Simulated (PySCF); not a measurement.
C2H9PSSi2.
Atom-mapped SMILES: `[CH3:1][C:2](=[S:3])[SiH2:4][PH:5][SiH3:6]`

Structure used (PBE0-D3(BJ)/def2-SVP), in Å, numbered top down from 1:
```xyz
15
C2H9PSSi2 angstrom
C     -2.7369    0.4041    0.0834
C     -1.3145    0.2334   -0.3354
S     -0.6758    0.9786   -1.6352
Si    -0.1756   -0.9008    0.6912
P      1.5514   -1.4298   -0.6412
Si     2.5736    0.5989   -0.5722
H     -3.2406    1.1957   -0.4889
H     -3.2745   -0.5486   -0.0712
H     -2.8048    0.6195    1.1635
H     -0.9334   -2.1280    1.0951
H      0.1816   -0.1566    1.9425
H      2.3160   -1.9970    0.4295
H      2.6378    1.1778   -1.9429
H      1.9085    1.5633    0.3572
H      3.9713    0.3712   -0.0848
```

Method used: delta-SCF UKS SCAN, pcX-2 on the ionised atom, pcseg-1 elsewhere, spin-free X2C in PySCF 2.14.0. Each binding energy is the total energy of the core-ionised species, with the hole localised on one atom, minus that of the ground state; both are solved self-consistently, so orbital relaxation is included.

Some binding energies are withheld.

```csv
atom(s),bonded to,level,binding energy (eV)
C1,C and 3 H,C 1s,291.23
Si4,"C, 2 H and P",Si 1s,?
Si6,3 H and P,Si 1s,1846.29
Si4,"C, 2 H and P",Si 2p3/2,106.72
Si6,3 H and P,Si 2p3/2,106.51
P5,H and 2 Si,P 1s,?
P5,H and 2 Si,P 2p3/2,?
S3,C (double bond),S 1s,2476.49
```

**Question.** What is the P 1s binding energy of P5?

**Answer.** 2149.27 eV (three-coordinate phosphorus).

**Question.** What is the P 2p3/2 binding energy of P5?

**Answer.** 135.76 eV (three-coordinate phosphorus), with 2p1/2 at 136.65 eV.

**Question.** What is the Si 1s binding energy of Si4?

**Answer.** 1846.47 eV (SiH2 silicon). The other listed Si 1s value is that of Si6; the shift against it is +0.18 eV.

The 2 Si 1s values lie within 0.18 eV of each other; Gaussian lines of 0.5 eV full width would blend them into one maximum.

**Question.** What is the longest wavelength that can ionise Si 1s of Si6 vertically?

**Answer.** λ = hc/E = 12398.42 eV Å / 1846.29 eV = 6.715 Å.

The list is incomplete; no value stands for C 1s of C2 (hole states with ⟨S²⟩ of 1 or more are left out). The 2p values add to the ΔSCF energy of one spin-free hole a correction within the shell (spin–orbit coupling, ligand field). 2p1/2 minus 2p3/2 (ligand field included): Si 0.62 eV, P 0.89 eV. The structure is a single PBE0-D3(BJ)/def2-SVP conformer in the gas phase; no vibrational or solvent corrections.

Timing: the PySCF run behind this (15 atoms in its input) took 98 s (wall time) on one thread of Arm Neoverse V1, with a peak memory of 0.78 GiB. The host was shared with other jobs, which can slow a run.
